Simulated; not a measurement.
Molecule: C$_{4}$H$_{5}$, net charge 0, doublet state. It need not be the lowest isomer of its formula. 
Geometry from a B3LYP-D3(BJ)/def2-TZVP optimisation:
```
C
C 1 1.3114
H 2 1.0758 1 148.84
C 1 1.4490 2 63.60 3 178.42
H 4 1.0902 1 129.72 2 114.82
C 1 1.4702 2 150.29 3 -0.61
H 6 1.0899 1 112.05 2 1.58
H 6 1.0931 7 109.08 1 122.22
H 6 1.0937 7 109.09 8 116.17
```
Charge 0, spin multiplicity 2.

Task: Give the harmonic wavenumbers at B3LYP-D3(BJ)/def2-TZVP (finite differences of forces, unscaled).

Result: 152, 316, 335, 641, 721, 922, 936, 956, 1011, 1052, 1106, 1243, 1403, 1475, 1478, 1793, 3025, 3047, 3072, 3109, 3264 cm⁻¹. Zero-point energy 44.4 kcal/mol.

Task: From these and the geometry, give the ideal-gas thermochemistry at 298.15 K and 1 atm (rigid rotor, harmonic oscillator).

Result: Point group C1, rotational symmetry number 1. Rotational constants 23.78, 6.69, 5.45 GHz. S(trans) 37.83, S(rot) 23.43, S(vib) 6.54, S(elec, spin only) 1.38, S 69.2 cal/(mol K). H(298) - H(0) 3.58 kcal/mol; G - E(el) 27.3 kcal/mol.
